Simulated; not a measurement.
The numbers below are computed, except where a source is named.
Species: Cm8+. Configuration: [Hg] 5f5 6p3. Code: a radial shooting solver on a logarithmic mesh with Libxc functionals. Model: Dirac Kohn-Sham, LB94 model potential, spin-unpolarised, spherical densities, finite nucleus; open shells fill j = l - 1/2 first; Fermi nuclear charge, rms radius 5.8153 fm.

Normalised radial functions P(r) = r R(r) (large component), r in bohr:

r	5d3/2
0.0006953	0.0000
0.001071	0.0001
0.001663	0.0003
0.002562	0.0008
0.003946	0.0020
0.006078	0.0055
0.009437	0.0152
0.01454	0.0408
0.02239	0.1030
0.03449	0.2321
0.05355	0.4299
0.08249	0.5324
0.1271	0.2000
0.1957	-0.5425
0.3015	-0.6215
0.4681	0.5783
0.721	1.3283
1.111	0.7552
1.711	0.1460
2.656	0.0065
4.091	0.0000

5d3/2: eigenvalue -243.28 eV, 2 radial nodes at r = 0.144, 0.390 bohr, <r> = 0.780 bohr, 90 % of the charge inside 1.13 bohr.

The calculation behind this took 0.25 s of wall time on one thread (processor not recorded).
